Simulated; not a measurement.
Md, 101 electrons, occupied as [Rn] 5f13 7s2. All-electron calculation, scalar-relativistic Kohn-Sham, PBE, spin-polarised, spherical densities, finite nucleus; open shells are filled with parallel spins first (spin-orbit coupling, left out, can overturn this in heavy ions); Fermi nuclear charge, rms radius 5.89 fm (estimated from 0.836 A^(1/3) + 0.57 fm); hard spherical wall at 20 bohr. Program: a radial shooting solver on a logarithmic mesh with Libxc functionals.

Normalised radial functions P(r) = r R(r), r in bohr:

```
   r/bohr * 6p up, o 7s down (the largest magnitude, 0.873, reaches the edge; | marks zero, & curves that meet)
  0.00226                             *o
 0.003742                             |&
 0.006193                             |o*
  0.01033                             o  *
  0.01711                            o|    *
  0.02832                           o |    *
  0.04688                            o| *
  0.07759                       *     | o
   0.1284                         *   |o
   0.2126                         o   |         *
   0.3519                           * |  o
   0.5826                *            | o
   0.9644                     o       |                 *
    1.609                             |  o                       *
    2.664                             |         *      o
    4.409                             |*            o
    7.299                             *    o
    12.08                             &
       20                             &
```

6p up: eigenvalue -25.462 eV, 4 radial nodes at r = 0.0524, 0.149, 0.337, 0.747 bohr, <r> = 1.58 bohr, 90 % of the charge inside 2.31 bohr. 7s down: eigenvalue -4.055 eV, 6 radial nodes at r = 0.0128, 0.0542, 0.140, 0.304, 0.634, 1.48 bohr, <r> = 3.82 bohr, 90 % of the charge inside 5.71 bohr.

Time and hardware: the run behind this needed 0.3 s of wall time on one thread (processor not recorded).
